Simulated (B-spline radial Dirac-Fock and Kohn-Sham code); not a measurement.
## Form factor and incoherent scattering function of Kr⁸⁺

System: the Kr⁸⁺ ion in the configuration [Ar] 3d10.

Input of the calculation (task.json; shells as n, l, electrons):

```json
{"items": [{
  "Z": 36,
  "q": 8,
  "cfg": [[1, 0, 2], [2, 0, 2], [2, 1, 6], [3, 0, 2], [3, 1, 6], [3, 2, 10]],
  "A": 84,
  "rrms": 4.1884,
  "do": ["scatter"],
  "s": [0.0, 0.05, 0.06, 0.08, 0.09, 0.12, 0.15, 0.18, 0.23, 0.28, 0.35, 0.44, 0.54, 0.67, 0.84, 1.04, 1.29, 1.61, 2.0, 2.48, 3.09, 3.84, 4.77],
  "pz": [0, 0.1, 0.2, 0.3, 0.4, 0.5, 0.6, 0.8, 1.0, 1.2, 1.4, 1.6, 1.8, 2.0, 2.5, 3.0, 4.0, 5.0, 7.0, 10.0, 15.0, 20.0, 30.0, 40.0, 60.0, 100.0],
  "hv_scatter": [1000, 2000, 5000, 8047.8, 10000, 17479.3, 50000, 100000]
}]}
```

Command: `python xray_run.py task.json out`

These are calculated numbers from an atomic code on a B-spline grid; the model is Dirac-Fock densities. f₀ is the Fourier transform of the spherical electron density, S the Waller-Hartree incoherent function, and s = sin θ/λ.

| s (Å⁻¹) | f₀ | S |
| --- | --- | --- |
| 0 | 28.000 | 0.000 |
| 0.05 | 27.882 | 0.107 |
| 0.06 | 27.830 | 0.154 |
| 0.08 | 27.699 | 0.273 |
| 0.09 | 27.620 | 0.344 |
| 0.12 | 27.330 | 0.604 |
| 0.15 | 26.965 | 0.928 |
| 0.18 | 26.528 | 1.311 |
| 0.23 | 25.659 | 2.058 |
| 0.28 | 24.641 | 2.911 |
| 0.35 | 23.027 | 4.218 |
| 0.44 | 20.770 | 5.975 |
| 0.54 | 18.224 | 7.895 |
| 0.67 | 15.154 | 10.205 |
| 0.84 | 11.890 | 12.826 |
| 1.04 | 9.240 | 15.342 |
| 1.29 | 7.314 | 17.749 |
| 1.61 | 6.037 | 19.945 |
| 2 | 5.064 | 21.808 |
| 2.48 | 4.025 | 23.416 |
| 3.09 | 2.910 | 24.764 |
| 3.84 | 2.013 | 25.735 |
| 4.77 | 1.463 | 26.409 |

f₀ starts at the number of electrons, 28, and has fallen to half at s ≈ 0.73 Å⁻¹. The sum of ⟨r²⟩ over the electrons is 6.433 bohr².
